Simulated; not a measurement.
The numbers below are computed, except where a source is named.
All-electron atom: the bromine ion Br4+ in [Ar] 3d10 4s2 4d1 (not the ground configuration). Code: a radial shooting solver on a logarithmic mesh with Libxc functionals. Model: Dirac Kohn-Sham, PBE, spin-unpolarised, spherical densities, point nucleus; open shells fill j = l - 1/2 first.

Normalised radial functions P(r) = r R(r) (large component), r in bohr:

r           3s1/2    4d3/2
0.00323    0.1626   0.0000
0.004858   0.2270   0.0000
0.007306   0.3069   0.0001
0.01099    0.3938   0.0003
0.01639    0.4626   0.0009
0.02465    0.4670   0.0027
0.03706    0.3296   0.0077
0.05529   -0.0050   0.0208
0.08315   -0.4950   0.0525
0.125     -0.8188   0.1170
0.188     -0.4810   0.2197
0.2805     0.5533   0.3224
0.4218     1.4439   0.3331
0.6344     1.2796   0.1466
0.9464     0.5444  -0.2225
1.423      0.0966  -0.6198
2.14       0.0053  -0.7243
3.218      0.0001  -0.4255
4.801      0.0000  -0.1065
7.22       0.0000  -0.0070

3s1/2: eigenvalue -295.17 eV, 2 radial nodes at r = 0.0550, 0.231 bohr, <r> = 0.551 bohr, 90 % of the charge inside 0.820 bohr. 4d3/2: eigenvalue -32.787 eV, 1 radial node at r = 0.757 bohr, <r> = 2.20 bohr, 90 % of the charge inside 3.27 bohr.

The run behind this took 0.16 s of wall time on one thread of Arm Neoverse N1. The host was shared with other jobs, which can slow a run.
